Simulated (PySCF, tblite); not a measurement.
Compound: C₈H₇N.
Bonds: N1–C2 (triple), C2–C3, C3–C4 (double), C4–C5, C5–C6 (double), C6–C7, C7–C8, C8–C9, C3–C7, C7–C9. Hydrogens: H10 on C4; H11 on C5; H12 on C6; H13, H14 on C8; H15, H16 on C9.

The geometry is computed with GFN2-xTB (gas phase).

Task: List the bond lengths, angles and torsions at this level.

Result: 
```
          bond  length (bohr)
         N1≡C2          2.172
         C2–C3          2.637
         C3=C4          2.572
         C4–C5          2.710
         C5=C6          2.551
         C6–C7          2.766
  C7–C8, C7–C9          2.875
         C8–C9          2.793
         C3–C7          2.793
        C4–H10          2.031
        C5–H11          2.030
        C6–H12          2.030
C8–H13, C9–H16          2.040
C8–H14, C9–H15          2.040
```

Bonds in one row agree within 0.02 bohr and their mean is given. A selection of angles:
```
     angle  degrees
  N1–C2–C3    178.2
  C2–C3–C4    128.3
  C2–C3–C7    123.4
  C4–C3–C7    108.3
  C3–C4–C5    108.9
 C3–C4–H10    126.0
 C5–C4–H10    125.1
  C4–C5–C6    109.4
 C4–C5–H11    124.0
 C6–C5–H11    126.6
  C5–C6–C7    109.0
 C5–C6–H12    127.6
 C7–C6–H12    123.4
  C6–C7–C8    122.8
  C8–C7–C9     58.1
  C3–C7–C6    104.4
  C3–C7–C8    122.0
  C7–C8–C9     60.9
 C7–C8–H13    116.5
 C7–C8–H14    116.5
 C9–C8–H13    119.0
 C9–C8–H14    118.8
H13–C8–H14    114.6
 C7–C9–H15    116.5
 C7–C9–H16    116.5
```

Torsions: C2–C3–C4–C5 180° (antiperiplanar); C3–C4–C5–C6 0° (synperiplanar); C4–C5–C6–C7 0° (synperiplanar); C5–C6–C7–C8 -145° (anticlinal); C6–C7–C8–C9 -111° (anticlinal); C2–C3–C7–C6 180° (antiperiplanar); C6–C7–C9–C8 111° (anticlinal).

The 3-membered ring C7–C8–C9 has internal angles of 58.1° to 60.9°. The 9 C–C bonds span 1.350 Å (C5=C6, drawn double) to 1.522 Å (C7–C8, drawn single), a spread of 0.172 Å. The 5-membered ring C3–C4–C5–C6–C7 has internal angles of 104.4° to 109.4° (sum 540°, against 540° for a flat polygon); it is planar, 0.00 Å rms from its mean plane, widest ring torsion 0°. Of the pairs four or more bonds apart, C2···H15 is among the closest relative to their van der Waals radii: 2.86 Å, 99 % of the sum of Bondi's values.

Point group: Cs (every atom within 0.08 Å of its image). Its GFN2-xTB frequencies are all real (lowest 111 cm⁻¹).

Time and hardware: one of the runs behind this, the PBE0/pcSseg-1 NMR shielding run (16 atoms in its input), took 22 s (wall time) on one thread (processor not recorded).
